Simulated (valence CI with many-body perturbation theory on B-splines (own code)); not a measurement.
Lr69+: electric-dipole lines

Level of theory: configuration interaction combined with many-body perturbation theory (CI+MBPT): six valence electrons over a frozen Dirac-Fock core [Ar] 3d10, radial functions for each j: 9 s, 9 p, 8 d, 6 f, 3 g, 1 h, with the one-electron correlation potential Σ1 (screened to all orders), the two-electron term Σ2, the three-electron term Σ3, Breit, model QED; selected single and double excitations, second order for the rest, scaled by the run's own slope (own B-spline code, finite nucleus).

No measured spectrum was set against this ion. As an estimate, large intervals hold to a few tenths of a per cent, small ones and those within an open d or f shell to about a per cent. Among the levels kept, up to 680 cm⁻¹ of a level comes from second order outside the variational space, and about a tenth of that is noise between levels of different J, which matters for small intervals.

Lines 1 to 50 of 169 in falling wavelength, among levels below 64.169 Ry, chosen from the strongest by gf and those to the six lowest levels. Wavelengths and rates use the calculated energies. Electric multipoles are in the length gauge with retardation, E1 and E2 with the static RPA response of the core. Weak lines are less certain than strong ones. Lines between different terms over intervals too small for the method are left out, as are lines whose strength nearly cancels. The highest levels of a list are the least certain.

Levels are named by their leading jj configuration (3d3/2^4 stands for four electrons in 3d with j = 3/2), which in mixed levels can hold well under half, so a name can repeat and another be missing. Letters in brackets count levels of one name in rising energy.

| λ vac (Å) | Upper | Lower | A (s⁻¹) | S (a.u.) with core polarisation | S without |
| --- | --- | --- | --- | --- | --- |
| 253.7 | (4s 4p1/2^2 4p3/2^3) J=2 | (4s^2 4p1/2^2 4p3/2 4f7/2) J=3 | 1.16e+06 | 4.69e-05 | 4.93e-05 |
| 219.6 | (4s 4p1/2^2 4p3/2^3) J=1 | (4s^2 4p1/2^2 4p3/2 4f7/2) J=2 | 5.41e+05 | 8.49e-06 | 8.92e-06 |
| 154.2 | (4s 4p1/2^2 4p3/2^3) J=2 | (4s^2 4p1/2^2 4p3/2 4f5/2) J=1 | 3.00e+06 | 2.72e-05 | 2.86e-05 |
| 151.0 | (4s^2 4p1/2 4p3/2^2 4d3/2) J=3 [b] | (4s^2 4p1/2^2 4d5/2^2) J=4 | 3.86e+05 | 4.59e-06 | 4.74e-06 |
| 149.6 | (4s 4p1/2^2 4p3/2^3) J=2 | (4s^2 4p1/2^2 4p3/2 4f5/2) J=2 | 1.85e+07 | 1.53e-04 | 1.60e-04 |
| 140.3 | (4s 4p1/2^2 4p3/2^3) J=2 | (4s^2 4p1/2^2 4p3/2 4f5/2) J=3 | 1.45e+06 | 9.85e-06 | 1.03e-05 |
| 123.7 | (4s 4p1/2^2 4p3/2^3) J=1 | (4s^2 4p1/2^2 4p3/2 4f5/2) J=1 | 1.33e+07 | 3.73e-05 | 3.90e-05 |
| 120.7 | (4s 4p1/2^2 4p3/2^3) J=1 | (4s^2 4p1/2^2 4p3/2 4f5/2) J=2 | 9.74e+07 | 2.54e-04 | 2.66e-04 |
| 113.8 | (4s 4p1/2^2 4p3/2^3) J=2 | (4s^2 4p1/2^2 4d3/2 4d5/2) J=2 | 1.93e+06 | 7.04e-06 | 7.38e-06 |
| 109.8 | (4s^2 4p1/2 4p3/2^2 4d3/2) J=2 [a] | (4s^2 4p1/2^2 4p3/2 4f7/2) J=3 | 1.10e+06 | 3.59e-06 | 3.76e-06 |
| 105.5 | (4s^2 4p1/2 4p3/2^2 4d3/2) J=3 [a] | (4s^2 4p1/2^2 4p3/2 4f7/2) J=4 | 6.19e+05 | 2.51e-06 | 2.62e-06 |
| 104.1 | (4s^2 4p1/2 4p3/2^2 4d3/2) J=3 [a] | (4s^2 4p1/2^2 4p3/2 4f7/2) J=3 | 2.42e+06 | 9.43e-06 | 9.97e-06 |
| 101.7 | (4s^2 4p1/2 4p3/2^2 4d3/2) J=2 [b] | (4s^2 4p1/2^2 4p3/2 4f7/2) J=2 | 3.44e+06 | 8.92e-06 | 9.41e-06 |
| 99.69 | (4s^2 4p1/2^2 4d3/2^2) J=2 | (4s^2 4p1/2^2 4p3/2 4d5/2) J=1 | 2.61e+07 | 6.37e-05 | 6.58e-05 |
| 96.32 | (4s 4p1/2^2 4p3/2^3) J=1 | (4s^2 4p1/2^2 4d3/2 4d5/2) J=2 | 1.65e+07 | 2.18e-05 | 2.28e-05 |
| 94.71 | (4s^2 4p1/2^2 4d3/2^2) J=2 | (4s^2 4p1/2^2 4p3/2 4d5/2) J=3 | 3.86e+07 | 8.09e-05 | 8.43e-05 |
| 85.85 | (4s^2 4p1/2 4p3/2^2 4d3/2) J=2 [a] | (4s^2 4p1/2^2 4p3/2 4f5/2) J=1 | 3.93e+07 | 6.13e-05 | 6.40e-05 |
| 85.64 | (4s^2 4p1/2 4p3/2^2 4d3/2) J=3 [a] | (4s^2 4p1/2^2 4p3/2 4f5/2) J=4 | 2.75e+06 | 5.96e-06 | 6.31e-06 |
| 85.62 | (4s^2 4p1/2 4p3/2^2 4d3/2) J=1 [a] | (4s^2 4p1/2^2 4p3/2 4f5/2) J=1 | 6.60e+06 | 6.13e-06 | 6.34e-06 |
| 84.59 | (4s^2 4p1/2^2 4d3/2^2) J=2 | (4s^2 4p1/2^2 4p3/2 4d5/2) J=2 | 7.05e+06 | 1.05e-05 | 1.11e-05 |
| 84.41 | (4s^2 4p1/2 4p3/2^2 4d3/2) J=2 [a] | (4s^2 4p1/2^2 4p3/2 4f5/2) J=2 | 1.32e+07 | 1.96e-05 | 2.02e-05 |
| 84.19 | (4s^2 4p1/2 4p3/2^2 4d3/2) J=1 [a] | (4s^2 4p1/2^2 4p3/2 4f5/2) J=2 | 3.38e+07 | 2.98e-05 | 3.11e-05 |
| 82.67 | (4s^2 4p1/2 4p3/2^2 4d3/2) J=4 | (4s^2 4p1/2^2 4p3/2 4f5/2) J=4 | 1.26e+08 | 3.17e-04 | 3.32e-04 |
| 81.36 | (4s^2 4p1/2 4p3/2^2 4d3/2) J=2 [a] | (4s^2 4p1/2^2 4p3/2 4f5/2) J=3 | 6.90e+06 | 9.17e-06 | 9.49e-06 |
| 80.97 | (4s^2 4p1/2 4p3/2^2 4d3/2) J=3 [a] | (4s^2 4p1/2^2 4p3/2 4f5/2) J=2 | 1.32e+08 | 2.43e-04 | 2.54e-04 |
| 78.16 | (4s^2 4p1/2 4p3/2^2 4d3/2) J=3 [a] | (4s^2 4p1/2^2 4p3/2 4f5/2) J=3 | 6.38e+06 | 1.05e-05 | 1.12e-05 |
| 75.68 | (4s^2 4p1/2 4p3/2^2 4d3/2) J=4 | (4s^2 4p1/2^2 4p3/2 4f5/2) J=3 | 2.57e+08 | 4.95e-04 | 5.20e-04 |
| 74.83 | (4s^2 4p1/2 4p3/2^2 4d3/2) J=2 [b] | (4s^2 4p1/2^2 4p3/2 4f5/2) J=1 | 1.09e+08 | 1.13e-04 | 1.18e-04 |
| 73.73 | (4s^2 4p1/2 4p3/2^2 4d3/2) J=2 [b] | (4s^2 4p1/2^2 4p3/2 4f5/2) J=2 | 1.23e+08 | 1.21e-04 | 1.27e-04 |
| 73.47 | (4s^2 4p1/2 4p3/2^2 4d3/2) J=1 [a] | (4s^2 4p1/2^2 4d3/2 4d5/2) J=1 | 3.70e+06 | 2.17e-06 | 2.32e-06 |
| 71.78 | (4s^2 4p1/2 4p3/2^2 4d3/2) J=3 [b] | (4s^2 4p1/2^2 4p3/2 4f5/2) J=4 | 4.60e+06 | 5.88e-06 | 6.29e-06 |
| 71.70 | (4s^2 4p1/2 4p3/2^2 4d3/2) J=2 [a] | (4s^2 4p1/2^2 4d3/2 4d5/2) J=2 | 9.29e+06 | 8.45e-06 | 8.91e-06 |
| 71.54 | (4s^2 4p1/2 4p3/2^2 4d3/2) J=1 [a] | (4s^2 4p1/2^2 4d3/2 4d5/2) J=2 | 1.44e+07 | 7.79e-06 | 8.20e-06 |
| 71.39 | (4s^2 4p1/2 4p3/2^2 4d3/2) J=2 [b] | (4s^2 4p1/2^2 4p3/2 4f5/2) J=3 | 1.03e+07 | 9.21e-06 | 9.61e-06 |
| 71.35 | (4s^2 4p1/2 4p3/2^3) J=2 | (4s^2 4p1/2^2 4p3/2 4d5/2) J=1 | 5.49e+06 | 4.93e-06 | 5.24e-06 |
| 69.20 | (4s^2 4p1/2 4p3/2^2 4d3/2) J=3 [a] | (4s^2 4p1/2^2 4d3/2 4d5/2) J=2 | 1.02e+07 | 1.17e-05 | 1.22e-05 |
| 69.00 | (4s^2 4p1/2 4p3/2^2 4d3/2) J=2 [a] | (4s^2 4p1/2^2 4d3/2 4d5/2) J=3 | 2.31e+06 | 1.87e-06 | 1.97e-06 |
| 68.47 | (4s^2 4p1/2 4p3/2^2 4d3/2) J=3 [b] | (4s^2 4p1/2^2 4p3/2 4f5/2) J=2 | 6.29e+06 | 6.98e-06 | 7.44e-06 |
| 68.28 | (4s^2 4p1/2 4p3/2^2 4d3/2) J=2 [c] | (4s^2 4p1/2^2 4p3/2 4f5/2) J=1 | 7.41e+07 | 5.82e-05 | 6.10e-05 |
| 67.37 | (4s^2 4p1/2 4p3/2^2 4d3/2) J=2 [c] | (4s^2 4p1/2^2 4p3/2 4f5/2) J=2 | 9.13e+06 | 6.89e-06 | 7.33e-06 |
| 67.17 | (4s^2 4p1/2 4p3/2^2 4d3/2) J=1 [b] | (4s^2 4p1/2^2 4p3/2 4f5/2) J=1 | 5.39e+06 | 2.42e-06 | 2.57e-06 |
| 67.15 | (4s 4p1/2^2 4p3/2^3) J=2 | (4s^2 4p1/2 4p3/2^3) J=2 | 3.12e+10 | 2.33e-02 | 2.45e-02 |
| 66.45 | (4s^2 4p1/2 4p3/2^2 4d3/2) J=3 [b] | (4s^2 4p1/2^2 4p3/2 4f5/2) J=3 | 4.83e+07 | 4.90e-05 | 5.15e-05 |
| 66.29 | (4s^2 4p1/2 4p3/2^2 4d3/2) J=1 [b] | (4s^2 4p1/2^2 4p3/2 4f5/2) J=2 | 1.52e+07 | 6.55e-06 | 6.88e-06 |
| 65.98 | (4s^2 4p1/2 4p3/2^2 4d3/2) J=4 | (4s^2 4p1/2^2 4d3/2 4d5/2) J=4 | 1.62e+07 | 2.07e-05 | 2.13e-05 |
| 65.41 | (4s^2 4p1/2 4p3/2^2 4d3/2) J=2 [c] | (4s^2 4p1/2^2 4p3/2 4f5/2) J=3 | 2.13e+07 | 1.47e-05 | 1.54e-05 |
| 65.36 | (4s^2 4p1/2 4p3/2^3) J=1 | (4s^2 4p1/2^2 4p3/2 4d5/2) J=2 | 1.10e+07 | 4.53e-06 | 4.87e-06 |
| 64.95 | (4s 4p1/2^2 4p3/2^3) J=2 | (4s^2 4p1/2 4p3/2^3) J=1 | 4.04e+10 | 2.73e-02 | 2.87e-02 |
| 64.87 | (4s^2 4p1/2 4p3/2^2 4d3/2) J=4 | (4s^2 4p1/2^2 4d3/2 4d5/2) J=3 | 2.02e+07 | 2.45e-05 | 2.55e-05 |
| 63.84 | (4s^2 4p1/2 4p3/2^2 4d3/2) J=2 [b] | (4s^2 4p1/2^2 4d3/2 4d5/2) J=2 | 6.56e+06 | 4.22e-06 | 4.40e-06 |

The run behind this took 12 min of wall time on one thread of Intel Xeon at 2.3 GHz. The host was shared, so the time is rough.
